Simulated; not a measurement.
Program: an electronic-structure code.

Input:

```yaml
crystal:
  periodic: [false, false, false]
  atoms:
    - { symbol: Zn, position_ang: [0.193342, -0.175521, 0.630803] }
    - { symbol: C, position_ang: [0.565575, -0.505386, 2.509472] }
    - { symbol: H, position_ang: [-0.320293, -0.900038, 3.013976] }
    - { symbol: H, position_ang: [1.375586, -1.230826, 2.621826] }
    - { symbol: H, position_ang: [0.861778, 0.419447, 3.011455] }
    - { symbol: Cl, position_ang: [-0.204031, 0.176593, -1.430924] }
    - { symbol: H, position_ang: [-2.204826, 1.956599, -0.221926] }
    - { symbol: H, position_ang: [-2.662132, 2.363533, 0.219818] }
magnetization:
  spin_polarized: true
  initial_magnetization: 1
basis:
  gaussian: { orbitals: def2-SVP }
hamiltonian:
  xc: { name: BHLYP }
neb:
  order_check: false
  images: 5
  f_tol: 0.05
  max_iterations: 8
  final_atoms:
    - { symbol: Zn, position_ang: [-0.84846331, 0.75578109, -0.75771615] }
    - { symbol: C, position_ang: [-0.05466994, 0.0433603, 2.56269949] }
    - { symbol: H, position_ang: [-0.46890325, -0.77424975, 3.15499318] }
    - { symbol: H, position_ang: [0.39513249, -0.36250628, 1.65367472] }
    - { symbol: H, position_ang: [0.71094762, 0.56137267, 3.14258591] }
    - { symbol: Cl, position_ang: [0.68799501, -0.62123717, -1.27111757] }
    - { symbol: H, position_ang: [-1.96342723, 1.75504383, -0.44446687] }
    - { symbol: H, position_ang: [-0.85361239, 0.74683631, 2.31384728] }
  initial_path:
    images:
      - { positions_ang: [[0.193342, -0.175521, 0.630803], [0.565575, -0.505386, 2.509472], [-0.320293, -0.900038, 3.013976], [1.375586, -1.230826, 2.621826], [0.861778, 0.419447, 3.011455], [-0.204031, 0.176593, -1.430924], [-2.204826, 1.956599, -0.221926], [-2.662132, 2.363533, 0.219818]] }
      - { positions_ang: [[0.10422106, -0.09417965, 0.41159012], [0.39638272, -0.35458773, 2.4383968], [-0.51994264, -0.72778346, 2.91135471], [1.19866, -1.08080502, 2.60957546], [0.67832084, 0.59533348, 2.90955418], [-0.20300078, 0.17949679, -1.7073443], [-1.926771, 1.70591375, 0.08462299], [-2.12287119, 1.88101284, 0.69675005]] }
      - { positions_ang: [[0.01510012, -0.0128383, 0.19237724], [0.22719043, -0.20378946, 2.36732159], [-0.71959228, -0.55552893, 2.80873342], [1.021734, -0.93078403, 2.59732491], [0.49486367, 0.77121996, 2.80765336], [-0.20197057, 0.18240059, -1.9837646], [-1.648716, 1.45522851, 0.39117198], [-1.58361037, 1.39849267, 1.17368209]] }
      - { positions_ang: [[-0.07402082, 0.06850305, -0.02683564], [0.05799815, -0.05299119, 2.29624639], [-0.91924191, -0.38327439, 2.70611212], [0.84480799, -0.78076305, 2.58507437], [0.31140651, 0.94710643, 2.70575255], [-0.20094035, 0.18530438, -2.2601849], [-1.370661, 1.20454326, 0.69772097], [-1.04434956, 0.91597251, 1.65061414]] }
      - { positions_ang: [[-0.33216832, 0.29759573, -0.27046248], [0.02044212, -0.02087403, 2.38506409], [-0.76912902, -0.51359951, 2.85573914], [0.69491616, -0.64134413, 2.27460782], [0.44458688, 0.81852851, 2.85136367], [0.09537144, -0.0835428, -1.93049579], [-1.56824974, 1.38804345, 0.31699169], [-0.9807705, 0.85959377, 1.87169185]] }
      - { positions_ang: [[-0.59031582, 0.52668841, -0.51408931], [-0.01711391, 0.01124313, 2.47388179], [-0.61901614, -0.64392463, 3.00536616], [0.54502432, -0.50192521, 1.96414127], [0.57776725, 0.68995059, 2.99697479], [0.39168323, -0.35238999, -1.60080668], [-1.76583849, 1.57154364, -0.06373759], [-0.91719145, 0.80321504, 2.09276957]] }
      - { positions_ang: [[-0.84846331, 0.75578109, -0.75771615], [-0.05466994, 0.0433603, 2.56269949], [-0.46890325, -0.77424975, 3.15499318], [0.39513249, -0.36250628, 1.65367472], [0.71094762, 0.56137267, 3.14258591], [0.68799501, -0.62123717, -1.27111757], [-1.96342723, 1.75504383, -0.44446687], [-0.85361239, 0.74683631, 2.31384728]] }
```

Command:

```bash
$ dft run input.yaml --threads 2 --pin off --max-ram 3072MiB --backend cpu --events-out ev --progress --plain --runs-dir out
```

Task: Does this input run?

Result: The input was rejected before any iteration.

```
Error: a molecule whose nuclei and cores have a total charge of 58 cannot have a net charge of 0 together with 1 unpaired electrons
```

Time and hardware: the BHLYP/def2-SVP path search behind this (8 atoms in its input) lasted 0.03 s of wall time on 2 threads of Intel Xeon 6975P-C (Granite Rapids), with a peak memory of 0.051 GiB. The host was shared, and the program was a development build.
